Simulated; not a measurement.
Ideal-gas functions of `C#[C][Au]` at 298.15 K and 1 bar, from a frequency run at PBE0-D4/def2-TZVP.

Molar mass 222.0 g/mol, point group C∞v (symmetry number 1), electronic degeneracy 1, moments of inertia 159.215 u Å². Harmonic wavenumbers (cm⁻¹, unscaled): 240, 240, 496, 623, 623, 2146, 3472.

Use S(trans) = R[1.5 ln M + 2.5 ln T − 1.1517]; rotational temperatures θ = 24.2544 K / I; S(rot) = R[ln(T/σθ) + 1]; for each mode x = 1.438777 ν̃/T, S = R[x/(eˣ − 1) − ln(1 − e⁻ˣ)] and H = RT x/(eˣ − 1); 1 cm⁻¹ = 0.0119627 kJ/mol; R = 8.31446 J/(mol·K).

Q: By hand: the entropy, in J/(mol·K).

A: Translation 176.2. Rotation: θ = 0.1523 K, giving 71.3. Vibration, mode by mode: 7.54, 7.54, 2.80, 1.72, 1.72, 0.00, 0.00, in all 21.3. Electronic 0.0. Sum 268.8 J/(mol·K).

Q: By hand: H − E and G − E in kJ/mol, counted from the electronic energy.

A: Zero-point energy ½ × 7840 × 0.0119627 = 46.9; thermal vibration 4.0; translation, rotation and pV give 3.5 RT = 8.7. H − E = 59.6 kJ/mol, and G − E = 59.6 − 298.15 × 268.8/1000 = -20.5 kJ/mol.

Vibration gives 8 % of the entropy.

Wall-clock times of runs on this molecule (4 atoms): PBE0-D4/def2-TZVP relaxation, 9.5 s; PBE0-D4/def2-TZVP vibrational analysis, 29 s. They ran on 2 threads (processor not recorded). The program was a development build.
